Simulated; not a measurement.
Consider the ligand exchange at a Ge–N bond: `CC(C)(C)[NH][Ge]([F])([Cl])[Cl]` + HCl → `[F][Ge]([Cl])([Cl])[Cl]` + `CC(C)(C)N`.

Gas-phase electronic energies from the program, PBE0-D4/def2-TZVP geometries. CCSD(T)/CBS is the MP2 limit (def2-TZVPP, def2-QZVPP) plus CCSD(T) − MP2 in def2-TZVPP, frozen cores. This one scheme is used for every species. Functionals use def2-TZVPP. For Ge outer-core shells are correlated without core-valence functions, which leaves a few kJ/mol of doubt a bond. Scalar relativity is left out up to krypton. Each species was taken in one conformer, which may not be the lowest.

`CC(C)(C)[NH][Ge]([F])([Cl])[Cl]`:

Z-matrix (Å, degrees):
```
C
C 1 1.527
H 1 1.092 2 110.7
H 1 1.093 2 110.9 3 -120.3
H 1 1.093 2 110.6 3 120.0
C 2 1.524 1 110.1 3 -179.8
C 2 1.522 1 110.0 3 59.0
N 2 1.471 1 110.9 3 -61.6
H 6 1.092 2 110.6 1 -59.1
H 6 1.091 2 110.5 1 -179.7
H 6 1.094 2 110.8 1 60.3
H 7 1.091 2 111.0 1 -178.9
H 7 1.094 2 111.5 1 -57.5
H 7 1.091 2 109.9 1 61.1
Ge 8 1.791 2 125.2 1 79.3
H 8 1.011 2 113.0 1 -63.3
F 15 1.729 8 113.5 2 -37.0
Cl 15 2.122 8 114.3 2 81.8
Cl 15 2.123 8 108.1 2 -156.0
```

HCl:

Cartesian coordinates in Å:
```
Cl 0.262 -0.138 0.567
H -0.262 0.138 -0.567
```

`[F][Ge]([Cl])([Cl])[Cl]`:

```xyz
5

F    -0.496    1.581    0.569
Ge   -0.012    0.037    0.013
Cl    1.290   -0.781    1.453
Cl   -1.747   -1.138   -0.201
Cl    0.964    0.300   -1.835
```

`CC(C)(C)N`:

Z-matrix (Å, degrees):
```
C
C 1 1.523
H 1 1.092 2 111.0
H 1 1.092 2 110.3 3 -120.7
H 1 1.094 2 110.8 3 119.7
C 2 1.523 1 110.0 3 61.6
C 2 1.530 1 109.8 3 -59.2
N 2 1.464 1 107.4 3 178.2
H 6 1.092 2 110.3 1 59.1
H 6 1.094 2 110.8 1 178.8
H 6 1.092 2 111.0 1 -61.6
H 7 1.094 2 110.6 1 -179.3
H 7 1.094 2 111.7 1 60.5
H 7 1.094 2 110.6 1 -59.7
H 8 1.014 2 110.0 1 179.4
H 8 1.014 2 110.0 1 62.3
```

| species | RPA@PBE/def2-TZVPP energy (Eh) |
| --- | --- |
| `CC(C)(C)[NH][Ge]([F])([Cl])[Cl]` | -3308.60031 |
| HCl | -460.43307 |
| `[F][Ge]([Cl])([Cl])[Cl]` | -3555.12523 |
| `CC(C)(C)N` | -213.91773 |

(1) Work out ΔE.

Largest T1 diagnostic among the species: 0.010.

Answers

(1) ΔE = (-3555.12523) + (-213.91773) − (-3308.60031) − (-460.43307) = -0.00958 Eh = -6.0 kcal/mol. CCSD(T)/CBS gives -6.7 kcal/mol.

The D4 term adds +3.7 kcal/mol with B3LYP and +2.3 kcal/mol with PBE0; it sums over pairs of atoms, weighted by their polarisabilities, and B3LYP, whose exchange is more repulsive, gets the larger term. Leaving LDA and LC-ωPBE aside and taking each functional with its dispersion term where it has one, the values, not all of them listed here, spread over 2.5 kcal/mol, from B97M-V to CAM-B3LYP-D4. LDA lies +4.3 kcal/mol from PBE without D4.

B3LYP here is the variant with VWN-RPA as its local correlation; programs differ in this.

Wall times of runs on species here (2 to 19 atoms): CCSD(T)/def2-QZVPP single point, 0.95 s on 2 threads; LC-wPBE/def2-TZVPP single point (2 runs), 2.4 to 6 s each on 4 to 6 threads, plus one NVIDIA H100 GPU for one of the runs; B3LYP-D4/def2-TZVPP single point (4 runs), 0.25 to 11 s each on 2 to 6 threads, plus one NVIDIA H100 GPU for one of the runs; B97M-V/def2-TZVPP single point (4 runs), 0.7 to 14 s each on 2 to 6 threads, plus one NVIDIA H100 GPU for one of the runs; PBE0-D4/def2-TZVP relaxation (4 runs), 0.65 to 34 s each on 2 to 6 threads, plus one NVIDIA H100 GPU for one of the runs; PBE0-D4/def2-TZVP vibrational analysis (3 runs), 1.5 s to 5.1 min each on 2 to 4 threads. The processor was Arm Neoverse V1 (where recorded). Some hosts and some GPUs were shared with other jobs. The program was a development build.
